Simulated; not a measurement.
Al(PMe2H)Cl3 (C₂H₇AlCl₃P), 14 atoms. Hardware: 4 threads of Intel Xeon on a shared host.

Correlated methods freeze 27 core orbitals.

(1) How many basis functions does each of these runs have, and roughly what does it cost? PBE0-D4/def2-SVP, charge 0 singlet, energy, from earlier orbitals; CCSD(T)/def2-SVP, charge 1 doublet at the geometry of the charge 0 singlet, energy, from earlier orbitals; r2SCAN-D4/def2-TZVP, charge 0 triplet at the geometry of the charge 0 singlet, energy, from earlier orbitals; PBE-D4/def2-SVP, charge 0 singlet, energy, from earlier orbitals; CAM-B3LYP-D4/def2-TZVP, charge 0 singlet, energy and forces, from earlier orbitals; PBE-D4/def2-SVP, charge 0 singlet, relaxation, 6 steps; CAM-B3LYP-D4/def2-TZVPD, charge 0 singlet, energy, from earlier orbitals; PBE0-D4/def2-TZVPD, charge 0 singlet, energy, from earlier orbitals; CCSD(T)/def2-SVP, charge 0 singlet, energy, from earlier orbitals; PBE-D4/def2-TZVP, charge 0 singlet, energy, from earlier orbitals; PBE0-D4/def2-TZVPD, charge -1 doublet at the geometry of the charge 0 singlet, energy; r2SCAN-D4/def2-TZVP, charge 0 singlet, energy, from earlier orbitals.

Results:

(1) Other jobs shared the machine, so times can vary by a factor of up to 3. A dash marks memory too small to be measured apart from the calling script's.

```csv
run,functions,fitting or Cholesky vectors,wall time,peak host memory (GiB)
"PBE-D4/def2-SVP, charge 0 singlet, energy, from earlier orbitals",153,1707,1.9 s,–
"PBE0-D4/def2-SVP, charge 0 singlet, energy, from earlier orbitals",153,1455,2.9 s,–
"PBE-D4/def2-TZVP, charge 0 singlet, energy, from earlier orbitals",289,1965,6 s,0.55
"r2SCAN-D4/def2-TZVP, charge 0 singlet, energy, from earlier orbitals",289,1965,10 s,0.59
"PBE0-D4/def2-TZVPD, charge 0 singlet, energy, from earlier orbitals",361,2215,13 s,1.7
"PBE-D4/def2-SVP, charge 0 singlet, relaxation, 6 steps",153,1707,13 s,–
"CAM-B3LYP-D4/def2-TZVPD, charge 0 singlet, energy, from earlier orbitals",361,2144,17 s,2
"CAM-B3LYP-D4/def2-TZVP, charge 0 singlet, energy and forces, from earlier orbitals",289,1998,21 s,1.3
"CCSD(T)/def2-SVP, charge 0 singlet, energy, from earlier orbitals",153,1455,28 s,1.2
"PBE0-D4/def2-TZVPD, charge -1 doublet at the geometry of the charge 0 singlet, energy",361,2336,39 s,2.2
"r2SCAN-D4/def2-TZVP, charge 0 triplet at the geometry of the charge 0 singlet, energy, from earlier orbitals",289,1965,58 s,1.3
"CCSD(T)/def2-SVP, charge 1 doublet at the geometry of the charge 0 singlet, energy, from earlier orbitals",153,1455,97 s,2.8
```
